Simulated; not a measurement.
Results of a calculation; reference values are marked as such.
Species: Ac. Configuration: [Rn] 7s2 7d1 (not the ground configuration). Code: a radial shooting solver on a logarithmic mesh with Libxc functionals. Model: scalar-relativistic Kohn-Sham, LDA (Slater exchange, Perdew-Wang correlation), spin-unpolarised, spherical densities, finite nucleus; Fermi nuclear charge, rms radius 5.6697 fm.

Normalised radial functions P(r) = r R(r), r in bohr:

r,6p,7d
0.002306,0.0069,0.0000
0.00275,0.0091,0.0000
0.003279,0.0120,0.0000
0.003879,0.0156,0.0001
0.004625,0.0204,0.0001
0.005515,0.0266,0.0001
0.006577,0.0344,0.0002
0.007842,0.0442,0.0003
0.009352,0.0561,0.0005
0.01115,0.0704,0.0008
0.0133,0.0867,0.0013
0.01586,0.1046,0.0019
0.01891,0.1228,0.0029
0.02255,0.1391,0.0044
0.02688,0.1503,0.0064
0.03206,0.1520,0.0092
0.03823,0.1392,0.0128
0.04558,0.1073,0.0171
0.05436,0.0540,0.0220
0.06481,-0.0184,0.0268
0.07729,-0.1000,0.0304
0.09216,-0.1722,0.0313
0.1099,-0.2101,0.0279
0.131,-0.1895,0.0187
0.155,-0.1050,0.0046
0.1848,0.0376,-0.0140
0.2204,0.1912,-0.0319
0.2628,0.2894,-0.0432
0.3134,0.2730,-0.0420
0.3737,0.1239,-0.0258
0.4457,-0.1134,0.0029
0.5314,-0.3414,0.0361
0.6337,-0.4493,0.0622
0.7556,-0.3671,0.0708
0.901,-0.1037,0.0559
1.074,0.2558,0.0194
1.281,0.5910,-0.0305
1.528,0.8013,-0.0813
1.822,0.8433,-0.1205
2.172,0.7375,-0.1379
2.59,0.5484,-0.1279
3.089,0.3483,-0.0899
3.683,0.1879,-0.0272
4.392,0.0846,0.0525
5.237,0.0310,0.1384
6.195,0.0095,0.2148
7.387,0.0021,0.2801
8.809,0.0003,0.3223
10.5,0.0000,0.3311
12.53,0.0000,0.2993
14.94,0.0000,0.2318
17.81,0.0000,0.1496
21.24,0.0000,0.0784
25.32,0.0000,0.0327
30.2,0.0000,0.0108
36.01,0.0000,0.0027

6p: eigenvalue -24.497 eV, 4 radial nodes at r = 0.0622, 0.177, 0.411, 0.950 bohr, <r> = 1.96 bohr, 90 % of the charge inside 2.82 bohr. 7d: eigenvalue -0.732 eV, 4 radial nodes at r = 0.162, 0.439, 1.15, 3.92 bohr, <r> = 11.2 bohr, 90 % of the charge inside 16.4 bohr.

Cost: the calculation behind this took 0.16 s of wall time on one thread of Arm Neoverse V2. The host was shared with other jobs, which can slow a run.
